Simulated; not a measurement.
Species: Hs I. Configuration: [Rn] 5f14 6d6 7s2. All-electron calculation, scalar-relativistic Kohn-Sham, PBE, spin-polarised, spherical densities, point nucleus; open shells are filled with parallel spins first (spin-orbit coupling, left out, can overturn this in heavy ions). Program: a radial shooting solver on a logarithmic mesh with Libxc functionals.

Radial electron density D(r) = 4 pi r^2 rho(r):

r (bohr),D(r) (e/bohr),spin D(r)
0.001635,89.42,0.0000153
0.002251,115.1,0.00000730
0.003076,140.1,-0.0000207
0.004202,159.7,-0.0000946
0.005787,167.5,-0.000268
0.007905,160.1,-0.000596
0.0108,145.2,-0.00106
0.01487,143.6,-0.00111
0.02032,173.1,0.00164
0.02776,215.0,0.0137
0.03823,217.0,0.0469
0.05222,181.5,0.0984
0.07135,191.4,0.120
0.09825,221.2,0.0397
0.1342,169.7,-0.0127
0.1834,154.4,0.150
0.2525,162.3,0.135
0.345,87.84,0.0181
0.4713,66.74,0.414
0.6491,58.71,0.122
0.8867,33.05,0.131
1.211,17.70,1.72
1.668,8.405,2.51
2.279,3.919,1.64
3.114,1.606,0.577
4.288,0.4010,0.0931
5.858,0.05425,0.00469
8.003,0.003147,-0.000293

D(r) has 5 maxima, at r = 0.00579, 0.0328, 0.0952, 0.226, 0.523 bohr, and minima at 0.0131, 0.0584, 0.164, 0.439 bohr, inside which lie 1.79, 10.55, 30.36, 63.01 electrons.

Timing: the calculation behind this took 0.55 s (wall time) on one thread (processor not recorded).
